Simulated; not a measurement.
Problem. Es83+, configuration [Ne] 3s2 3p4 (the NIST ground configuration). Calculated with a radial shooting solver on a logarithmic mesh with Libxc functionals: scalar-relativistic Kohn-Sham, LDA (Slater exchange, Perdew-Wang correlation), spin-unpolarised, spherical densities, point nucleus. Some entries of the table are withheld. Estimate them.

| orbital | occ. | eigenvalue (Ry) | r(max) (bohr) |
|---|---|---|---|
| 1s | 2 | -10826.05 | 0.007040 |
| 2s | 2 | -2539.709 | (1) |
| 2p | 6 | -2158.352 | 0.03734 |
| 3s | 2 | -1008.230 | 0.1177 |
| 3p | 4 | (2) | 0.1208 |
| 3d | 0 | -832.8383 | 0.09705 |
| 4s | 0 | -530.2120 | 0.2371 |
| 4p | 0 | -486.6805 | 0.2478 |

Solution. 
(1) 2s r(max) (bohr): 0.04273
(2) 3p eigenvalue (Ry): -899.4678

The run behind this took 0.08 s of wall time on one thread (processor not recorded).
